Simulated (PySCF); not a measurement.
A series of related molecules.

All values: PBE0/pcSseg-1 (PySCF) at GFN2-xTB geometries, gas phase, one conformer each.

Question: Rank by HOMO energy, lowest first.
A. `N#CCC[C@@H]1C[SiH2]C=C1[SiH3]`
B. `COC[C@H]1C[SiH2]C=C1[SiH3]`
C. `C[C@H]1C[SiH2]C=C1[SiH3]`
D. `N(C)C[C@@H]1C[SiH2]C=C1[SiH3]`
E. `[SiH3]C1=C[SiH2]C[C@@H]1CCl`

Answer: A (-7.92 eV), E (-7.78 eV), C (-7.51 eV), B (-7.32 eV), D (-6.82 eV).

Question: Rank by LUMO energy, highest first.
A. `COC[C@H]1C[SiH2]C=C1[SiH3]`
B. `[C@H]1(CNC)C(=C[SiH2]C1)[SiH3]`
C. `FC(F)C[C@H]1C[SiH2]C=C1[SiH3]`
D. `C=NC[C@@H]1C[SiH2]C=C1[SiH3]`
E. `[SiH3]C1=C[SiH2]C[C@@H]1CCl`

Answer: B (-0.38 eV), A (-0.51 eV), D (-0.66 eV), C (-0.80 eV), E (-0.95 eV).

All values together:

| SMILES | change | formula | μ (D) | HOMO (eV) | LUMO (eV) | lowest IAO charge (e) | highest IAO charge (e) | lowest Hirshfeld charge (e) | highest Hirshfeld charge (e) |
| --- | --- | --- | --- | --- | --- | --- | --- | --- | --- |
| C[C@H]1C[SiH2]C=C1[SiH3] | parent | C5H12Si2 | 0.56 | -7.51 | -0.60 | -0.541 (C) | +0.732 (Si) | -0.160 (C) | +0.332 (Si) |
| C=NC[C@@H]1C[SiH2]C=C1[SiH3] | H on C replaced by N=CH2 | C6H13NSi2 | 2.82 | -7.21 | -0.66 | -0.546 (C) | +0.732 (Si) | -0.161 (C) | +0.331 (Si) |
| FC(F)C[C@H]1C[SiH2]C=C1[SiH3] | H on C replaced by CHF2 | C6H12F2Si2 | 2.19 | -7.77 | -0.80 | -0.541 (C) | +0.734 (Si) | -0.161 (C) | +0.336 (Si) |
| COC[C@H]1C[SiH2]C=C1[SiH3] | H on C replaced by OCH3 | C6H14OSi2 | 2.30 | -7.32 | -0.51 | -0.547 (C) | +0.735 (Si) | -0.159 (C) | +0.332 (Si) |
| CNC[C@@H]1C[SiH2]C=C1[SiH3] | H on C replaced by NHCH3 | C6H15NSi2 | 2.84 | -6.82 | -0.38 | -0.536 (C) | +0.735 (Si) | -0.163 (C) | +0.330 (Si) |
| OCC[C@@H]1C[SiH2]C=C1[SiH3] | H on C replaced by CH2OH | C6H14OSi2 | 1.95 | -7.47 | -0.74 | -0.548 (O) | +0.733 (Si) | -0.234 (O) | +0.334 (Si) |
| [SiH3]C1=C[SiH2]C[C@@H]1CCl | H on C replaced by Cl | C5H11ClSi2 | 1.80 | -7.78 | -0.95 | -0.544 (C) | +0.731 (Si) | -0.165 (C) | +0.337 (Si) |
| N#CCC[C@@H]1C[SiH2]C=C1[SiH3] | H on C replaced by CH2CN | C7H13NSi2 | 4.30 | -7.92 | -1.02 | -0.548 (C) | +0.732 (Si) | -0.238 (N) | +0.337 (Si) |

Conformers: `[CH3:1][C@H:2]1[CH2:3][SiH2:4][CH:5]=[C:6]1[SiH3:7]` with C1–C2–C3–Si4 96°, C2–C3–Si4–C5 19°, C3–Si4–C5–C6 -10°, C1–C2–C6–C5 -103°; `[CH2:1]=[N:2][CH2:3][C@@H:4]1[CH2:5][SiH2:6][CH:7]=[C:8]1[SiH3:9]` with C1–N2–C3–C4 127°, N2–C3–C4–C5 176°, C3–C4–C5–Si6 -99°, C4–C5–Si6–C7 -16°, C5–Si6–C7–C8 9°, C3–C4–C8–C7 107°; `[F:1][CH:2]([F:3])[CH2:4][C@H:5]1[CH2:6][SiH2:7][CH:8]=[C:9]1[SiH3:10]` with F1–C2–C4–C5 -174°, C2–C4–C5–C6 77°, C4–C5–C6–Si7 95°, C5–C6–Si7–C8 19°, C6–Si7–C8–C9 -10°, C4–C5–C9–C8 -103°; `[CH3:1][O:2][CH2:3][C@H:4]1[CH2:5][SiH2:6][CH:7]=[C:8]1[SiH3:9]` with C1–O2–C3–C4 171°, O2–C3–C4–C5 180°, C3–C4–C5–Si6 102°, C4–C5–Si6–C7 14°, C5–Si6–C7–C8 -8°, C3–C4–C8–C7 -109°; `[CH3:1][NH:2][CH2:3][C@@H:4]1[CH2:5][SiH2:6][CH:7]=[C:8]1[SiH3:9]` with C1–N2–C3–C4 178°, N2–C3–C4–C5 96°, C3–C4–C5–Si6 -153°, C4–C5–Si6–C7 23°, C5–Si6–C7–C8 -12°, C3–C4–C8–C7 148°; `[OH:1][CH2:2][CH2:3][C@@H:4]1[CH2:5][SiH2:6][CH:7]=[C:8]1[SiH3:9]` with H–O1–C2–C3 57°, O1–C2–C3–C4 175°, C2–C3–C4–C5 64°, C3–C4–C5–Si6 -107°, C4–C5–Si6–C7 -13°, C5–Si6–C7–C8 8°, C3–C4–C8–C7 113°; `[SiH3:1][C:2]1=[CH:3][SiH2:4][CH2:5][C@@H:6]1[CH2:7][Cl:8]` with C5–C6–C7–Cl8 66°, C2–C3–Si4–C5 -10°, C3–Si4–C5–C6 20°, Si4–C5–C6–C7 93°, Si1–C2–C6–C5 -161°; `[N:1]#[C:2][CH2:3][CH2:4][C@@H:5]1[CH2:6][SiH2:7][CH:8]=[C:9]1[SiH3:10]` with C2–C3–C4–C5 179°, C3–C4–C5–C6 66°, C4–C5–C6–Si7 -108°, C5–C6–Si7–C8 -12°, C6–Si7–C8–C9 6°, C4–C5–C9–C8 112°.

Q: Give the shifts from the parent, `C[C@H]1C[SiH2]C=C1[SiH3]`.

A: 
```csv
SMILES,change in μ (D),change in HOMO (eV),change in LUMO (eV)
C=NC[C@@H]1C[SiH2]C=C1[SiH3],+2.26,+0.30,-0.06
FC(F)C[C@H]1C[SiH2]C=C1[SiH3],+1.63,-0.26,-0.20
COC[C@H]1C[SiH2]C=C1[SiH3],+1.74,+0.19,+0.09
CNC[C@@H]1C[SiH2]C=C1[SiH3],+2.28,+0.69,+0.22
OCC[C@@H]1C[SiH2]C=C1[SiH3],+1.39,+0.04,-0.14
[SiH3]C1=C[SiH2]C[C@@H]1CCl,+1.24,-0.27,-0.35
N#CCC[C@@H]1C[SiH2]C=C1[SiH3],+3.74,-0.41,-0.42
```

Run times: 8 timed runs behind this (PBE0/pcSseg-1 NMR shielding; inputs of 19 to 24 atoms) needed 51 s to 2.9 min of wall time each (median 1.7 min), on one thread of various AMD EPYC and Intel Xeon processors. The hosts were shared, so the times are rough.
